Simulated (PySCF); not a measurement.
Excitations are Tamm–Dancoff values on a coarser integration grid. The basis has no diffuse functions, so Rydberg states are missing or too high.

Cartesian coordinates (Å):
SMILES: [SH][In]([OH])[OH]
```xyz
7

O      0.0759     1.7368     0.0172
In     0.1997    -0.2400     0.0457
O      2.0167    -0.9002     0.4245
S     -1.5839    -1.7450    -0.3233
H     -0.8057     2.0688    -0.1668
H      2.6309    -0.1720     0.5520
H     -2.4730    -0.7547    -0.5104
```
Charge 0, spin multiplicity 1.

Problem. What total energy, HOMO, S1 oscillator strength, brightest of the four lowest singlets (TDA), dipole moment, HOMO–LUMO gap, LUMO and S1–T1 gap (TDA) does PBE0-D3(BJ)/def2-TZVP (PySCF) give?

Solution. 
- total energy = -740.4319 Ha
- HOMO = -7.88 eV
- S1 oscillator strength = 0.008
- brightest of the four lowest singlets (TDA) = 5.82 eV
- dipole moment = 2.22 D
- HOMO–LUMO gap = 6.06 eV
- LUMO = -1.82 eV
- S1–T1 gap (TDA) = 0.38 eV
